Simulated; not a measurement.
Results of a calculation; reference values are marked as such.
Species: I IV. Configuration: [Kr] 4d10 5s2 5p2 (the NIST ground configuration). Level of theory: scalar-relativistic Kohn-Sham, Wu-Cohen GGA, spin-unpolarised, spherical densities, finite nucleus; Fermi nuclear charge, rms radius 4.75 fm (a radial shooting solver on a logarithmic mesh with Libxc functionals).

Normalised radial functions P(r) = r R(r), r in bohr:

r             3d       4d       6s
0.001287  0.0000   0.0000   0.0158
0.00173   0.0000   0.0000   0.0202
0.002345  0.0001   0.0000   0.0258
0.003153  0.0002   0.0001   0.0323
0.004273  0.0004   0.0002   0.0400
0.005745  0.0010   0.0004   0.0480
0.007785  0.0022   0.0009   0.0558
0.01047   0.0051   0.0021   0.0612
0.01419   0.0116   0.0049   0.0617
0.01907   0.0254   0.0107   0.0534
0.02585   0.0555   0.0233   0.0317
0.03475   0.1147   0.0481  -0.0039
0.0471    0.2307   0.0964  -0.0507
0.06332   0.4291   0.1781  -0.0907
0.08582   0.7487   0.3063  -0.0980
0.1154    1.1644   0.4630  -0.0471
0.1564    1.6086   0.5999   0.0568
0.2102    1.8806   0.6025   0.1420
0.2849    1.8024   0.3502   0.1138
0.3831    1.3534  -0.1587  -0.0476
0.5192    0.7361  -0.7625  -0.2088
0.7036    0.2683  -1.1239  -0.1588
0.946     0.0614  -1.0621   0.1063
1.282     0.0071  -0.7052   0.3434
1.724     0.0004  -0.3370   0.2643
2.336     0.0000  -0.1049  -0.1477
3.141     0.0000  -0.0199  -0.5387
4.257     0.0000  -0.0018  -0.5794
5.723     0.0000  -0.0001  -0.3114
7.756     0.0000  0.0000  -0.0802
10.43     0.0000  0.0000  -0.0093

3d: eigenvalue -638.63 eV, 0 radial nodes, <r> = 0.289 bohr, 90 % of the charge inside 0.453 bohr. 4d: eigenvalue -82.356 eV, 1 radial node at r = 0.353 bohr, <r> = 0.916 bohr, 90 % of the charge inside 1.39 bohr. 6s (empty): eigenvalue -17.376 eV, 5 radial nodes at r = 0.0338, 0.134, 0.356, 0.852, 2.13 bohr, <r> = 3.92 bohr, 90 % of the charge inside 5.50 bohr.

Timing: the calculation behind this needed 0.12 s of wall time on one thread (processor not recorded).
